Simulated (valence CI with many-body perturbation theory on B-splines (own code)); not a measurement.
Fm36+ in three bases

Calculated by configuration interaction combined with many-body perturbation theory (CI+MBPT): four valence electrons over a frozen Dirac-Fock core [Kr] 4d10 4f14, a basis of 9 s, 9 p, 8 d, 6 f, 3 g, 1 h functions for each j, with the one-electron correlation potential Σ1, the two-electron term Σ2, the three-electron term Σ3, Breit, model QED; selected CI, second order for the rest, scaled by the run's own slope (own B-spline code, finite nucleus).

No measured spectrum was set against this ion. As an estimate, large intervals hold to a few tenths of a per cent, small ones and those within an open d or f shell to about a per cent. The list stops below the first excitations out of the core.

The reference run has the lowest level (5s^2 5p1/2^2) J=0 and an ionisation energy of 1387.58 eV. Its largest variational space holds 15052 state functions.

Levels are named by their leading jj configuration (3d3/2^4 stands for four electrons in 3d with j = 3/2), which in mixed levels can hold well under half, so a name can repeat and another be missing.

Changed runs:
A. basis 6 s, 6 p, 5 d, 3 f, 1 g
B. basis 5 s, 5 p, 4 d, 2 f

Excitation energies of the reference run in cm⁻¹, and shifts in cm⁻¹:

```tsv
Level	Reference	A	B
(5s^2 5p1/2 5p3/2) J=1	972923	-155	-411
(5s^2 5p1/2 5p3/2) J=2	997095	-64	-58
(5s 5p1/2^2 5p3/2) J=2	1649420	-175	-340
(5s 5p1/2^2 5p3/2) J=1	1729730	-36	+107
(5s^2 5p3/2^2) J=2	1989430	-179	-340
Ionisation energy (eV)	1387.58	-0.05	-0.13
```

Timing: 3 timed runs behind this needed 59 to 76 s of wall time each, on one thread of Arm Neoverse V2. The hosts were shared with other jobs, which can slow a run.
